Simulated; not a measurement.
# Cost against result

The pair of SiH4 (SMILES [SiH4], atoms 1–5) and CH2O2 (SMILES OC=O, atoms 6–10), both closed shells, in one local arrangement (a lower one may exist), relaxed at PBE0-D4/def2-TZVP:

Si1  (0.006, -0.221, -1.834)
H2  (0.171, -1.629, -1.408)
H3  (-1.392, 0.239, -1.685)
H4  (0.435, -0.074, -3.250)
H5  (0.906, 0.651, -1.022)
O6  (0.750, 0.788, 1.857)
C7  (-0.312, 0.017, 2.072)
O8  (-0.940, -0.547, 1.224)
H9  (0.911, 0.803, 0.898)
H10  (-0.535, -0.028, 3.148)
(Å)

Interaction energies are counterpoise-corrected; the time is that of the whole pair.

Basis: as named in each row; cores frozen in the correlated methods. B3LYP uses VWN-RPA correlation. Extrapolation: Hartree–Fock as exp(−7.88 √X), correlation as X^−2.97.

Times are rough, for one single point on 4 threads of a shared host (Arm Neoverse V1).

The estimate by CCSD(T) at an estimated basis limit (MP2 extrapolated from triple and quadruple zeta, plus CCSD(T) − MP2 in triple zeta) is -0.113 eV.

| method | basis | time (s) | interaction energy (eV) | method less estimate |
| --- | --- | --- | --- | --- |
| HF | STO-3G | under 1 | 0.070 | 0.183 |
| PBE-D4 | STO-3G | under 1 | -0.046 | 0.067 |
| SPW92 | def2-SVP | under 1 | -0.184 | -0.071 |
| B3LYP-D4 | 6-31G | under 1 | -0.078 | 0.035 |
| PBE-D4 | def2-SVP | under 1 | -0.116 | -0.003 |
| PBE0-D4 | def2-SVP | under 1 | -0.110 | 0.002 |
| PBE-D4 | def2-TZVPPD | 2 | -0.126 | -0.013 |
| revPBE-D4 | def2-TZVPPD | 2 | -0.099 | 0.013 |
| CCSD(T) | def2-SVP | 2 | -0.037 | 0.076 |
| BLYP-D4 | def2-TZVPPD | 2 | -0.108 | 0.004 |
| B3LYP-D4 | def2-TZVPPD | 3 | -0.116 | -0.004 |
| PBE0-D4 | def2-TZVPPD | 3 | -0.120 | -0.007 |
| HSE06-D4 | def2-TZVPPD | 3 | -0.119 | -0.006 |
| wB97M-V | def2-SVP | 3 | -0.107 | 0.006 |
| r2SCAN-D4 | def2-TZVPPD | 4 | -0.118 | -0.006 |
| B2PLYP | def2-TZVPPD | 6 | -0.066 | 0.047 |
| wB97X-V | def2-TZVPPD | 7 | -0.113 | 0.000 |
| B97M-V | def2-TZVPPD | 8 | -0.129 | -0.016 |
| wB97M-V | def2-TZVPPD | 8 | -0.118 | -0.005 |
| MP2 | def2-QZVPPD | 18 | -0.105 | 0.008 |
| CCSD(T) | def2-TZVPPD | 140 | -0.098 | 0.015 |

T1 diagnostic: at most 0.017.
